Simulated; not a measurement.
`C=C[Si](N)(O)Cl` + HCl → `C=C[Si](O)(Cl)Cl` + NH₃  (ligand exchange at the Si–N bond)

Program: an electronic-structure code. Geometries: PBE0-D4/def2-TZVP. ΔE: electronic, gas phase. CCSD(T)/CBS is the MP2 limit (def2-TZVPP, def2-QZVPP) plus CCSD(T) − MP2 in def2-TZVPP, frozen cores. This one scheme is used for every species. DFT in def2-TZVPP. B3LYP here is the variant with VWN-RPA as its local correlation; programs differ in this. Each species was taken in one conformer, which may not be the lowest.

`C=C[Si](N)(O)Cl`:

Cartesian coordinates in Å:
```
C -0.874 -0.470 -1.666
C -1.100 -0.530 -0.355
Si 0.100 0.096 0.903
N 1.185 1.168 0.144
O 0.955 -1.074 1.666
Cl -0.998 0.937 2.430
H -1.586 -0.849 -2.393
H 0.040 -0.038 -2.065
H -2.030 -0.976 -0.007
H 2.010 1.454 0.650
H 0.825 1.931 -0.408
H 1.474 -1.648 1.100
```

HCl:

Cartesian coordinates in Å:
```
Cl 0.315 -0.547 0.102
H -0.315 0.547 -0.102
```

`C=C[Si](O)(Cl)Cl`:

```xyz
10

C     1.063    0.856   -1.127
C    -0.206    0.574   -0.845
Si   -0.683   -0.459    0.592
O     0.674   -0.908    1.366
Cl   -1.920    0.576    1.855
Cl   -1.743   -2.104   -0.014
H     1.336    1.469   -1.980
H     1.878    0.484   -0.514
H    -0.996    0.965   -1.482
H     0.598   -1.454    2.150
```

NH₃:

```xyz
4

N     0.042   -0.278   -0.010
H     0.501    0.198   -0.776
H    -0.942   -0.045   -0.061
H     0.399    0.126    0.847
```

| level | ΔE (kJ/mol) | difference from CCSD(T)/CBS |
| --- | --- | --- |
| PBE-D4 | -44.8 | -4.7 |
| r2SCAN-D4 | -43.3 | -3.2 |
| PBE0-D4 | -43.3 | -3.2 |
| B3LYP-D4 | -40.6 | -0.5 |
| ωB97X-V | -40.6 | -0.5 |
| ωB97M-V | -40.7 | -0.6 |
| B2PLYP | -40.2 | -0.1 |
| PBE | -44.9 | -4.8 |
| r2SCAN | -43.5 | -3.4 |
| PBE0 | -43.4 | -3.3 |
| B3LYP | -40.4 | -0.3 |
| HF/def2-TZVPP | -37.9 | 2.2 |
| MP2/def2-TZVPP | -40.7 | -0.6 |
| SCS-MP2/def2-TZVPP | -38.8 | 1.3 |
| CCSD/def2-TZVPP | -35.2 | 4.9 |
| CCSD(T)/def2-TZVPP | -36.2 | 3.9 |
| HF/def2-QZVPP | -37.6 | 2.5 |
| MP2/def2-QZVPP | -42.9 | -2.8 |
| SCS-MP2/def2-QZVPP | -40.8 | -0.7 |
| HF/CBS(def2) | -37.5 | 2.6 |
| MP2/CBS(def2) | -44.7 | -4.6 |
| CCSD/CBS(def2) | -39.1 | 1.0 |
| CCSD(T)/CBS | -40.1 | 0 |

Largest T1 diagnostic among the species: 0.011.

CCSD(T)/CBS has its own doubt, a few kJ/mol and more with outer-core shells, so smaller differences from it don't rank the levels.

Wall times of runs on species here (2 to 12 atoms): B97M-V/def2-TZVPP single point (3 runs), 0.7 to 11 s each on 2 threads, plus one NVIDIA H100 GPU for one of the runs; wB97X-V/def2-TZVPP single point (4 runs), 0.6 to 11 s each on 2 threads, plus one NVIDIA H100 GPU for 2 of the runs; CCSD(T)/def2-TZVPP single point (4 runs), 0.25 to 13 s each on 2 threads, plus one NVIDIA H100 GPU for 2 of the runs; PBE0-D4/def2-TZVP relaxation (4 runs), 0.65 to 25 s each on 2 threads, plus one NVIDIA H100 GPU for 2 of the runs. The processor was AMD EPYC 7R13 (where recorded). Some hosts and some GPUs were shared, and the program was a development build.
